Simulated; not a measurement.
All-electron atom: Th10+ in [Hg] (the NIST ground configuration). Method: non-relativistic Kohn-Sham, TPSS, spin-polarised, spherical densities, point nucleus; meta-GGA in the generalised Kohn-Sham scheme; relativity is left out, which matters for an element this heavy; computed with a radial shooting solver on a logarithmic mesh with Libxc functionals.

Radial electron density D(r) = 4 pi r^2 rho(r):

```
   r/bohr * D(r) (the largest magnitude, 166, reaches the edge; | marks zero)
 0.002731 |         *
 0.003642 |              *
 0.004858 |                     *
 0.006531 |                            *
 0.008711 |                                  *
  0.01162 |                                     *
   0.0155 |                                     *
  0.02067 |                                   *
  0.02779 |                                     *
  0.03706 |                                               *
  0.04943 |                                                      *
  0.06593 |                                                  *
  0.08794 |                                              *
   0.1182 |                                                   *
   0.1577 |                                               *
   0.2103 |                                  *
   0.2805 |                                     *
   0.3741 |                                 *
    0.499 |                *
   0.6709 |           *
   0.8948 |        *
    1.193 |   *
    1.592 |*
    2.123 *
    2.854 *
    3.807 *
```

D(r) has 4 maxima, at r = 0.0126, 0.0519, 0.130, 0.314 bohr, and minima at 0.0215, 0.0865, 0.228 bohr, inside which lie 1.92, 11.48, 30.69 electrons.

The calculation behind this took 0.25 s of wall time on one thread (processor not recorded).
